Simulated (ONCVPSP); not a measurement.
Transferability test, ONCV potential for Am (Z = 95)

- Element: Am
- Generator: ONCVPSP 4.0.1
- Type: optimised norm-conserving Vanderbilt (ONCV)
- Functional: PBE
- Relativity: fully relativistic
- Frozen core: [Xe] 4f14 5d10
- Valence charge: 17
- Reference configuration: 5f6 6s2 6p6 6d1 7s2
- Partial waves: 6s+7s: rc 2.65 bohr, ncon 4, nbas 8, qcut 3.9 1/bohr, 2 projectors; 6p: rc 2.65 bohr, ncon 5, nbas 8, qcut 5.1 1/bohr, 1 projector; 6d: rc 2.40 bohr, ncon 4, nbas 7, qcut 3.8 1/bohr, 2 projectors, debl 3.9 Ha; 5f: rc 1.45 bohr, ncon 3, nbas 7, qcut 14 1/bohr, 2 projectors, debl 1.8 Ha
- Local potential: polynomial inside 1.35 bohr (lpopt 5, dvloc0 2 Ha)
- Core correction: none

Open shells are filled in proportion to 2j + 1.

Energies are relative to the spin-unpolarised reference configuration 5f6 6s2 6p6 6d1 7s2; without spin polarisation the order of configurations can differ from experiment.

| valence configuration | charge | ΔE all-electron (eV) | error AE − PS (meV) |
| --- | --- | --- | --- |
| 5f7 6s2 6p6 6d0 7s2 | 0 | -2.442 | +56 |
| 5f7 6s2 6p6 6d0 7s1 | +1 | 3.973 | +81 |
| 5f8 6s2 6p6 6d0 7s0 | +1 | 5.721 | +260 |

Question: What are ΔE and the potential's error for 5f7 6s2 6p6 6d0 7s0?

Answer: ΔE = 15.860 eV all-electron; the error (AE − PS) is +114 meV.

Levels in the configuration 5f8 6s2 6p6 6d0 7s0:

```tsv
level	all-electron (eV)	pseudo (eV)
5f j=7/2	-4.468	-4.561
5f j=5/2	-5.532	-5.640
6s j=1/2	-53.131	-52.630
6p j=3/2	-23.704	-23.622
6p j=1/2	-33.849	-33.717
```

Note: ghosts flagged at negative energy: s at -21.3 eV, p3/2 at -1.59 eV; GHOST(+) flagged for d5/2 at 176.5 eV, d3/2 at 181.7 eV. A true bound ghost makes a file unfit for plane-wave use.

Cost: the ONCVPSP run behind this needed 7.5 s (wall time) on one thread (processor not recorded).
